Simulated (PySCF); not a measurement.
Vertical excitations of a molecule C2H6F2OSi from TDDFT-ωB97X/def2-SVPD run with PySCF, as energy in eV (oscillator strength): 7.47 (0.000), 7.83 (0.028), 8.16 (0.032), 8.41 (0.006), 8.60 (0.005), 8.80 (0.055), 8.99 (0.003), 9.20 (0.001), 9.27 (0.004), 9.44 (0.032). Lowest triplet (TDA): 6.97 eV. Coordinates come from a ωB97X-D3(BJ)/def2-SVP optimisation. One conformer was computed; it need not be the lowest.

Question: Identify the compound among the candidates.
(A) O[C@H]([SiH3])C(F)F
(B) O[SiH2]CC(F)F
(C) O[SiH](CF)CF
(D) CC[Si](O)(F)F

Answer: C, O[SiH](CF)CF
